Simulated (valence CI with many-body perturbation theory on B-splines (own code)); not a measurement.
E1 line list for Bh102+

Level of theory: valence CI with perturbative core correlation (CI+MBPT): three valence electrons over a frozen Dirac-Fock core [He], radial functions for each j: 11 s, 11 p, 9 d, 7 f, 5 g, 2 h, 1 i, with the one-electron correlation potential Σ1 (screened to all orders), the two-electron term Σ2, the three-electron term Σ3, Breit, model QED; selected single and double excitations, second order for the rest (own B-spline code, finite nucleus).

The last digits are not significant, and no measured levels were compared; by estimate large intervals hold to a few tenths of a per cent, small ones and those within an open d or f shell to about a per cent.

Lines 1 to 50 of 269 in falling wavelength, among levels below 309250 × 10³ cm⁻¹, chosen from the strongest by gf and those to the six lowest levels. Wavelengths and rates use the calculated energies. Electric multipoles are in the length gauge, E1 and E2 with the static RPA response of the core. Weak lines are less certain than strong ones. Lines between different terms over intervals too small for the method are left out, as are lines whose strength nearly cancels. The highest levels of a list are the least certain.

Levels are named by their leading jj configuration (3d3/2^4 stands for four electrons in 3d with j = 3/2), which in mixed levels can hold well under half, so a name can repeat and another be missing. Letters in brackets count levels of one name in rising energy.

| λ vac (Å) | Upper | Lower | A (s⁻¹) | S (a.u.) |
| --- | --- | --- | --- | --- |
| 102.7 | (2s 2p1/2 4f7/2) J=7/2 [b] | (2s 2p1/2 4d5/2) J=5/2 [b] | 1.69e+10 | 7.23e-02 |
| 101.0 | (2s 2p1/2 4f7/2) J=7/2 [a] | (2s 2p1/2 4d5/2) J=5/2 [a] | 1.93e+10 | 7.87e-02 |
| 99.46 | (2s 2p1/2 4f7/2) J=9/2 | (2s 2p1/2 4d5/2) J=7/2 | 2.04e+10 | 9.91e-02 |
| 98.39 | (2s^2 4f7/2) J=7/2 | (2s^2 4d5/2) J=5/2 | 2.09e+10 | 7.88e-02 |
| 49.07 | (2s 2p1/2 4f5/2) J=5/2 [b] | (2s 2p1/2 4d3/2) J=3/2 [b] | 1.29e+11 | 4.50e-02 |
| 48.37 | (2s 2p1/2 4f5/2) J=5/2 [a] | (2s 2p1/2 4d3/2) J=3/2 [a] | 1.60e+11 | 5.38e-02 |
| 48.18 | (2s^2 4f5/2) J=5/2 | (2s^2 4d3/2) J=3/2 | 1.64e+11 | 5.44e-02 |
| 48.09 | (2s 2p1/2 4f5/2) J=7/2 | (2s 2p1/2 4d3/2) J=5/2 | 1.68e+11 | 7.36e-02 |
| 45.81 | (2s 2p1/2 4d5/2) J=7/2 | (2s 2p1/2 4p3/2) J=5/2 | 3.26e+11 | 1.24e-01 |
| 45.33 | (2s 2p1/2 4d5/2) J=5/2 [a] | (2s 2p1/2 4p3/2) J=3/2 [a] | 3.33e+11 | 9.18e-02 |
| 45.11 | (2s 2p1/2 4d5/2) J=5/2 [b] | (2s 2p1/2 4p3/2) J=3/2 [b] | 2.86e+11 | 7.78e-02 |
| 44.94 | (2s^2 4d5/2) J=5/2 | (2s^2 4p3/2) J=3/2 | 3.33e+11 | 8.96e-02 |
| 44.87 | (2s 2p1/2 4d5/2) J=3/2 | (2s 2p1/2 4p3/2) J=1/2 | 2.57e+11 | 4.58e-02 |
| 32.41 | (2s 2p1/2 2p3/2) J=5/2 | (2s^2 2p3/2) J=3/2 | 1.29e+10 | 1.30e-03 |
| 24.23 | (2s 2p1/2^2) J=1/2 | (2s^2 2p1/2) J=1/2 | 5.78e+10 | 8.12e-04 |
| 24.05 | (2p1/2^2 2p3/2) J=3/2 | (2s 2p1/2 2p3/2) J=3/2 [b] | 3.47e+10 | 9.51e-04 |
| 23.75 | (2s 2p1/2 2p3/2) J=3/2 [b] | (2s^2 2p3/2) J=3/2 | 2.31e+10 | 6.11e-04 |
| 23.53 | (2s 2p1/2 2p3/2) J=1/2 | (2s^2 2p3/2) J=3/2 | 3.33e+10 | 4.28e-04 |
| 19.23 | (2p1/2^2 3d5/2) J=5/2 | (2p1/2^2 3p3/2) J=3/2 | 9.33e+11 | 1.96e-02 |
| 19.19 | (2s 2p1/2 3d5/2) J=7/2 | (2s 2p1/2 3p3/2) J=5/2 | 9.90e+11 | 2.76e-02 |
| 19.18 | (2s 2p1/2 3d5/2) J=5/2 [a] | (2s 2p1/2 3p3/2) J=3/2 [a] | 9.99e+11 | 2.09e-02 |
| 19.05 | (2s 2p1/2 3d5/2) J=5/2 [b] | (2s 2p1/2 3p3/2) J=3/2 [b] | 8.71e+11 | 1.78e-02 |
| 18.94 | (2s 2p1/2 3d5/2) J=3/2 | (2s 2p1/2 3p3/2) J=1/2 | 8.58e+11 | 1.15e-02 |
| 18.93 | (2p1/2^2 2p3/2) J=3/2 | (2s 2p1/2 2p3/2) J=5/2 | 1.51e+11 | 2.02e-03 |
| 18.90 | (2s^2 3d5/2) J=5/2 | (2s^2 3p3/2) J=3/2 | 1.08e+12 | 2.16e-02 |
| 17.89 | (2p1/2^2 2p3/2) J=3/2 | (2s 2p1/2 2p3/2) J=3/2 [a] | 3.45e+10 | 3.90e-04 |
| 11.23 | (2s 2p1/2 4d3/2) J=3/2 [b] | (2s 2p1/2 4p1/2) J=1/2 [b] | 9.32e+12 | 2.61e-02 |
| 11.20 | (2s 2p1/2 4d3/2) J=1/2 | (2s 2p1/2 4p1/2) J=1/2 [b] | 1.42e+13 | 1.97e-02 |
| 11.08 | (2s^2 4d3/2) J=3/2 | (2s^2 4p1/2) J=1/2 | 1.73e+13 | 4.63e-02 |
| 11.07 | (2p1/2^2 4d3/2) J=3/2 | (2p1/2^2 4p1/2) J=1/2 | 1.73e+13 | 4.64e-02 |
| 11.05 | (2s 2p1/2 4d3/2) J=3/2 [a] | (2s 2p1/2 4p1/2) J=1/2 [a] | 1.70e+13 | 4.52e-02 |
| 11.04 | (2s 2p1/2 4d3/2) J=5/2 | (2s 2p1/2 4p1/2) J=3/2 | 1.74e+13 | 6.92e-02 |
| 10.97 | (2s 2p1/2 4d3/2) J=3/2 [b] | (2s 2p1/2 4p1/2) J=3/2 | 7.87e+12 | 2.05e-02 |
| 10.97 | (2s 2p1/2 4p3/2) J=3/2 [b] | (2s 2p1/2 4s) J=1/2 [b] | 1.11e+13 | 2.90e-02 |
| 10.96 | (2s 2p1/2 4p3/2) J=1/2 | (2s 2p1/2 4s) J=1/2 [b] | 1.74e+13 | 2.25e-02 |
| 10.88 | (2p1/2^2 4p3/2) J=3/2 | (2p1/2^2 4s) J=1/2 | 2.05e+13 | 5.21e-02 |
| 10.86 | (2s 2p1/2 4p3/2) J=3/2 [a] | (2s 2p1/2 4s) J=1/2 [a] | 1.92e+13 | 4.84e-02 |
| 10.83 | (2s^2 4p3/2) J=3/2 | (2s^2 4s) J=1/2 | 2.09e+13 | 5.24e-02 |
| 10.82 | (2s 2p1/2 4p3/2) J=5/2 | (2s 2p1/2 4s) J=3/2 | 2.07e+13 | 7.76e-02 |
| 10.81 | (2s 2p1/2 4p3/2) J=3/2 [b] | (2s 2p1/2 4s) J=3/2 | 9.32e+12 | 2.32e-02 |
| 4.692 | (2s 2p1/2 3d3/2) J=3/2 [b] | (2s 2p1/2 3p1/2) J=1/2 [b] | 3.06e+13 | 6.24e-03 |
| 4.681 | (2s 2p1/2 3d3/2) J=1/2 | (2s 2p1/2 3p1/2) J=1/2 [b] | 4.20e+13 | 4.25e-03 |
| 4.573 | (2s^2 3d3/2) J=3/2 | (2s^2 3p1/2) J=1/2 | 5.49e+13 | 1.04e-02 |
| 4.569 | (2p1/2^2 3d3/2) J=3/2 | (2p1/2^2 3p1/2) J=1/2 | 5.75e+13 | 1.08e-02 |
| 4.555 | (2s 2p1/2 3p3/2) J=3/2 [b] | (2s 2p1/2 3s) J=1/2 [b] | 4.21e+13 | 7.86e-03 |
| 4.549 | (2s 2p1/2 3d3/2) J=3/2 [a] | (2s 2p1/2 3p1/2) J=1/2 [a] | 5.48e+13 | 1.02e-02 |
| 4.547 | (2s 2p1/2 3p3/2) J=1/2 | (2s 2p1/2 3s) J=1/2 [b] | 6.27e+13 | 5.82e-03 |
| 4.541 | (2s 2p1/2 3d3/2) J=5/2 | (2s 2p1/2 3p1/2) J=3/2 | 5.78e+13 | 1.60e-02 |
| 4.507 | (2s 2p1/2 3d3/2) J=3/2 [b] | (2s 2p1/2 3p1/2) J=3/2 | 2.52e+13 | 4.55e-03 |
| 4.500 | (2p1/2^2 3p3/2) J=3/2 | (2p1/2^2 3s) J=1/2 | 8.20e+13 | 1.48e-02 |

Cost: the run behind this took 2 min (wall time) on one thread of Arm Neoverse V1. The host was shared with other jobs, which can slow a run.
